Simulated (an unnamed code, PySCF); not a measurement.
B3LYP/6-311+G** against CCSD(T) for disulfane. Each level is taken at its own relaxed geometries (PySCF for B3LYP/6-311+G**; the unnamed code for the rest; where no basis is named, def2-TZVP; correlated levels with the program's default frozen cores; DFT functionals carry a dispersion term only where D3 is named; B3LYP without a tag has the VWN-RPA local term).

The structure compared is the lowest at CCSD(T) among those that both levels reach and that pass the checks made (modes over 15 cm⁻¹, clear bonding, no singlet with degenerate open orbitals and, where defined, T1 under 0.022 for singlets or 0.03 for open shells and <S²> within 0.1 of the pure value). Its geometry at B3LYP/6-311+G**:

```xyz
4

S     -0.9412     0.4589     0.4894
S      0.9377     0.4788    -0.4767
H     -1.5464    -0.4709    -0.2838
H      1.5498    -0.4670     0.2712
```
Charge 0, spin multiplicity 1.

```json
[
 {"quantity": "mean S–H bond of the singlet (Å)", "B3LYP/6-311+G**": "1.352", "B3LYP/6-31G*": "1.355", "HF/6-31G*": "1.327", "HF/STO-3G": "1.334", "r2SCANh": "1.346", "CAM-B3LYP": "1.343", "MP2": "1.340", "CCSD(T)": "?"},
 {"quantity": "mean S–S bond of the singlet (Å)", "B3LYP/6-311+G**": "2.113", "B3LYP/6-31G*": "2.098", "HF/6-31G*": "2.063", "HF/STO-3G": "2.064", "r2SCANh": "2.048", "CAM-B3LYP": "2.056", "MP2": "2.055", "CCSD(T)": "?"},
 {"quantity": "highest mode of the singlet (cm⁻¹)", "B3LYP/6-311+G**": "2628", "B3LYP/6-31G*": "2636", "HF/6-31G*": "2905", "HF/STO-3G": "3243", "r2SCANh": "2663", "CAM-B3LYP": "2684", "MP2": "2730", "CCSD(T)": "?"},
 {"quantity": "harmonic zero-point energy of the singlet (kcal/mol)", "B3LYP/6-311+G**": "11.30", "B3LYP/6-31G*": "11.46", "HF/6-31G*": "12.68", "HF/STO-3G": "14.00", "r2SCANh": "11.65", "CAM-B3LYP": "11.70", "MP2": "11.85", "CCSD(T)": "?"}
]
```

### Question
Estimate the withheld CCSD(T) values from the levels shown.

### Answer

- mean S–H bond of the singlet (Å), CCSD(T): 1.346
- mean S–S bond of the singlet (Å), CCSD(T): 2.073
- highest mode of the singlet (cm⁻¹), CCSD(T): 2669
- harmonic zero-point energy of the singlet (kcal/mol), CCSD(T): 11.59

B3LYP/6-311+G** − CCSD(T): mean S–H bond of the singlet (Å) +0.007; mean S–S bond of the singlet (Å) +0.040; highest mode of the singlet (cm⁻¹) -42; harmonic zero-point energy of the singlet (kcal/mol) -0.29.

Singlets are restricted at B3LYP/6-311+G**, MP2, CCSD(T). Singlets are unrestricted at B3LYP/6-31G*, HF/6-31G*, HF/STO-3G, r2SCANh, CAM-B3LYP. CCSD(T) started from a stationary point reached with r2SCANh/def2-TZVP; MP2 started from a stationary point reached with r2SCANh/def2-TZVP. Only some starts were tried; other isomers or loose complexes may lie lower. Multiplicity 3 is left out (T1 = 0.064 at CCSD(T)). Multiplicity 5 is left out (unconverged or unlike at the two levels, or too high above the lowest end found). Modes are matched by rank, not by symmetry. 

CCSD(T) is a level with limits of its own, so these are differences from it and not errors. Differences are taken before rounding.
Bonds are judged by distance (1.2 times the sum of covalent radii, 1.32 for bridging hydrogen, 1.5 where pieces are held stiffly; atoms across a flat four-ring of two O, N, S or halogen bridges, and doubly bridged s-block atoms, are not joined).
